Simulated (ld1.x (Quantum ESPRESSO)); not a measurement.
**Logarithmic derivatives: N (Z = 7), PAW**

```json
{"Element": "nitrogen (N)", "Generator": "ld1.x (Quantum ESPRESSO) 7.5", "Type": "PAW", "Functional": "LDA (PZ)", "Relativity": "fully relativistic", "Frozen core": "[He]", "Valence charge": "5", "Reference configuration": "2s2 2p2 (charge +1)", "Partial waves": "2s (bound): rcut 0.80, rcutus 1.10 bohr; 2s channel at -1.8 Ry: rcut 0.80, rcutus 1.10 bohr; 2p (bound): rcut 1.85, rcutus 1.95 bohr; 2p channel at -1.15 Ry: rcut 1.85, rcutus 1.95 bohr", "Local potential": "all-electron potential smoothed inside 1.00 bohr (lloc = -1)", "Core correction": "a·sin(br)/r model core, default radius (core density twice the valence density)", "Augmentation charge": "BESSEL, radius 0.70 bohr"}
```

Open shells are filled in proportion to 2j + 1 (rel_dist='average').

The phase is arctan(r·u′/u) with u = r·R(r), unwrapped; energies in Ry, scanned from -4 to 5 Ry. A pole is an energy at which the radial function vanishes at the test radius. The pseudo phase is shifted by a multiple of π to meet the all-electron one at the reference energy, and phase errors are pseudo minus all-electron; the curves can meet again beyond the range given. Levels narrower than the energy grid can be missing from the lists of poles.

```
channel  radius (bohr)  reference energy (Ry)  poles, all-electron  poles, pseudo  unbroken range about the reference energy with phases within 0.05 rad  phase error 1 Ry above the reference energy (rad)
      s           2.14                  -2.37                -1.90          -1.90                                                        the whole range                                             -0.000
   p1/2           2.14                  -1.53                -1.06          -1.06                                                        the whole range                                             +0.000
   p3/2           2.14                  -1.53                -1.06          -1.06                                                        the whole range                                             +0.000
```

The ghost test of this file was not conclusive.

Phases in the p1/2 channel:

```tsv
E (Ry)	all-electron	pseudo
-4.00	1.285	1.285
-3.52	1.251	1.251
-3.04	1.197	1.197
-2.56	1.094	1.094
-2.08	0.779	0.779
-1.60	-0.852	-0.852
-1.12	-1.539	-1.539
-0.64	-1.712	-1.712
-0.16	-1.817	-1.817
0.32	-1.923	-1.922
0.80	-2.067	-2.065
1.28	-2.325	-2.318
1.76	-2.873	-2.849
2.24	-3.674	-3.638
2.72	-4.154	-4.128
3.20	-4.375	-4.356
3.68	-4.495	-4.479
4.16	-4.570	-4.556
4.64	-4.623	-4.609
```

Time and hardware: the run behind this took 0.69 s (wall time) on one thread (processor not recorded).
